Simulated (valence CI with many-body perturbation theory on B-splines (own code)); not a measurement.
Ladder of approximations for Th67+

Computed by valence CI with perturbative core correlation (CI+MBPT): five valence electrons over a frozen Dirac-Fock core [Ar], radial functions for each j: 7 s, 7 p, 8 d, 6 f, 4 g, 1 h, with the one-electron correlation potential Σ1 (screened to all orders), the two-electron term Σ2, the three-electron term Σ3, Breit, model QED; selected single and double excitations, second order for the rest (own B-spline code, finite nucleus).

No measured spectrum was set against this ion. As an estimate, large intervals hold to a few tenths of a per cent, small ones and those within an open d or f shell to about a per cent. The list stops below the first excitations out of the core. Only levels of the ground parity were solved; by the run's estimate the other parity begins above the list, which can be wrong where configurations are misplaced.

Each rung adds one term. CI alone is the Dirac-Coulomb CI over the frozen core; QED comes last and gives the full result, which names the levels. Energies are above (3d3/2^4 3d5/2) J=5/2 on the same rung, in eV.

Levels are named by their leading jj configuration (3d3/2^4 stands for four electrons in 3d with j = 3/2), which in mixed levels can hold well under half, so a name can repeat and another be missing. Letters in brackets count levels of one name in rising energy.

```json
{"Level": "(3d3/2^3 3d5/2^2) J=5/2 [a]", "CI alone": "164.84", "Σ1": "+0.435", "Σ2": "+1.034", "Σ3": "+0.212", "Breit": "-3.336", "QED": "+0.451", "Full": "163.64"}
{"Level": "(3d3/2^3 3d5/2^2) J=7/2 [a]", "CI alone": "180.21", "Σ1": "+0.438", "Σ2": "+0.824", "Σ3": "+0.156", "Breit": "-4.802", "QED": "+0.449", "Full": "177.28"}
{"Level": "(3d3/2^3 3d5/2^2) J=11/2", "CI alone": "183.41", "Σ1": "+0.439", "Σ2": "+1.232", "Σ3": "-0.022", "Breit": "-7.776", "QED": "+0.449", "Full": "177.73"}
{"Level": "(3d3/2^3 3d5/2^2) J=3/2 [a]", "CI alone": "182.15", "Σ1": "+0.439", "Σ2": "+0.552", "Σ3": "+0.054", "Breit": "-2.957", "QED": "+0.449", "Full": "180.69"}
{"Level": "(3d3/2^3 3d5/2^2) J=9/2", "CI alone": "190.45", "Σ1": "+0.442", "Σ2": "+0.815", "Σ3": "+0.098", "Breit": "-6.033", "QED": "+0.451", "Full": "186.22"}
{"Level": "(3d3/2^3 3d5/2^2) J=5/2 [b]", "CI alone": "195.36", "Σ1": "+0.444", "Σ2": "+0.323", "Σ3": "+0.228", "Breit": "-4.715", "QED": "+0.452", "Full": "192.09"}
{"Level": "(3d3/2^3 3d5/2^2) J=7/2 [b]", "CI alone": "200.80", "Σ1": "+0.445", "Σ2": "+0.384", "Σ3": "+0.001", "Breit": "-4.868", "QED": "+0.450", "Full": "197.21"}
{"Level": "(3d3/2^3 3d5/2^2) J=1/2", "CI alone": "201.58", "Σ1": "+0.451", "Σ2": "+0.082", "Σ3": "+0.184", "Breit": "-3.408", "QED": "+0.457", "Full": "199.35"}
{"Level": "(3d3/2^3 3d5/2^2) J=3/2 [b]", "CI alone": "224.67", "Σ1": "+0.458", "Σ2": "-0.208", "Σ3": "+0.121", "Breit": "-2.604", "QED": "+0.457", "Full": "222.89"}
```

The middle columns are the shifts that each term adds.

Question: How does the ionisation energy move along the ladder, and which term matters most?

Answer: CI alone 7805.5, + Σ1 7807.8, + Σ2 7819.1, + Σ3 7819.4, + Breit 7814.8, + QED 7814.8 eV. The largest step is Σ2, 11.4 eV. NIST lists 7810 ± 40 eV (theoretical).

Run time: the run behind this took 95 s on one thread of Arm Neoverse V1. The host was shared, so the time is rough.
